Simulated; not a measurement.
`CC[BH][AlH][CH3]`. The species carries charge 0 and has multiplicity 1. Geometry: relaxed with PBE0-D4/def2-TZVP. It is one conformer, not always the lowest.

```xyz
15

C    -0.097    0.752   -1.986
C     0.914   -0.330   -1.548
B     1.255    0.052   -0.068
Al    0.348   -0.770    1.676
C    -1.404   -0.155    2.316
H     0.342    1.751   -1.943
H    -0.425    0.575   -3.013
H    -0.991    0.756   -1.356
H     1.785   -0.274   -2.209
H     0.456   -1.314   -1.681
H     2.033    0.969    0.046
H     1.090   -1.934    2.488
H    -2.185   -0.447    1.604
H    -1.675   -0.568    3.290
H    -1.446    0.937    2.384
```

**Question.** What is the dipole moment at r2SCAN/def2-TZVPP? (Best estimate.)

**Answer.** The program gave: 1.23 D, with components (-0.61, 0.45, -0.97) D in this frame, pointing from negative to positive charge.

**Question.** And with PBE, B3LYP, ωB97M-V? (Estimate.)

**Answer.** The calculation gave: PBE 1.26 D, B3LYP 1.15 D, ωB97M-V 1.14 D.

**Question.** Give the Mulliken charges with r2SCAN, ωB97M-V, PBE in def2-TZVPP. (An estimate is asked.)

**Answer.** The program gave:
| atom | r2SCAN | ωB97M-V | PBE |
| --- | --- | --- | --- |
| C1 | -0.17 | -0.34 | -0.28 |
| C2 | -0.09 | -0.21 | -0.15 |
| B3 | -0.04 | -0.15 | -0.03 |
| Al4 | 0.41 | 0.38 | 0.27 |
| C5 | -0.38 | -0.53 | -0.43 |
| H6 | 0.06 | 0.12 | 0.10 |
| H7 | 0.05 | 0.11 | 0.09 |
| H8 | 0.05 | 0.11 | 0.09 |
| H9 | 0.04 | 0.10 | 0.08 |
| H10 | 0.03 | 0.10 | 0.07 |
| H11 | -0.01 | 0.09 | 0.02 |
| H12 | -0.17 | -0.12 | -0.12 |
| H13 | 0.06 | 0.10 | 0.09 |
| H14 | 0.07 | 0.11 | 0.10 |
| H15 | 0.07 | 0.11 | 0.10 |

B3LYP here is the variant with VWN-RPA as its local correlation; programs differ in this.

Wall times of runs on this molecule (15 atoms): PBE0-D4/def2-TZVPP single point, 4.1 s; wB97M-V/def2-TZVPP single point, 18 s; PBE0-D4/def2-TZVP relaxation, 93 s. They ran on 4 threads of Arm Neoverse V1. The hosts were shared, and the program was a development build.
